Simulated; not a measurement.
The numbers below are computed, except where a source is named.
Charge is removed step by step from the 7s1/2 level of neutral tennessine, starting from [Rn] 5f14 6d10 7s2 7p5. Level of theory: Dirac Kohn-Sham, BLYP, spin-unpolarised, spherical densities, point nucleus; open shells fill j = l - 1/2 first (a radial shooting solver on a logarithmic mesh with Libxc functionals).

removed (e)	E - E(0) (eV)	eigenvalue (eV)	E minus straight line (eV)
0	0.000	-23.950	0.000
0.25	6.267	-26.205	-0.883
0.5	13.110	-28.550	-1.191
0.75	20.549	-30.971	-0.902
1	28.601	-33.458	0.000

Removing the whole electron costs 28.601 eV by Delta-SCF, against 23.950 eV from minus the eigenvalue at the starting occupation. Slater's transition state (half an electron removed) gives 28.550 eV. Integrating minus the eigenvalue over the occupation (Janak's theorem) gives 28.601 eV. The mean slope of the eigenvalue, de/dn, is 9.51 eV per electron.

Timing: 5 timed runs behind this took 0.25 to 0.26 s of wall time each (median 0.26 s), on one thread (processor not recorded).
